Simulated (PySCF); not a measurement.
## Dipole response of Po⁺ (polonium, charge +1)

[Xe] 4f14 5d10 6s2 6p3, high-spin 4S determinant. Computed with PySCF 2.14 in aug-cc-pwCVTZ-DK3, with scalar relativity by spin-free X2C-1e. Coupled (time-dependent) response in atomic units; α is the mean over directions.

```json
{"method": "PW91", "mean α (bohr³)": "25.87", "C₆ (like pair)": "251.0", "S(−4)": "143.8"}
```

S(−4) is the Cauchy moment in α(ω) = α(0) + S(−4) ω² + …

α(iu) at PW91:

```csv
u (hartree),α(iu) (bohr³)
0,25.87
0.0500,25.52
0.100,24.53
0.200,21.39
0.300,17.89
0.500,12.32
0.750,8.242
1.00,5.977
1.50,3.706
2.00,2.600
3.00,1.520
5.00,0.7088
```

For an ion, C₆ is the dispersion term alone; charge-induced terms of lower order in 1/R come first.

Spin-orbit coupling, which splits the p, d and f shells strongly at this Z, is absent. Spin-orbit coupling is strong in this species (close to jj coupling), so the high-spin LS determinant is a model state, not a physical level.
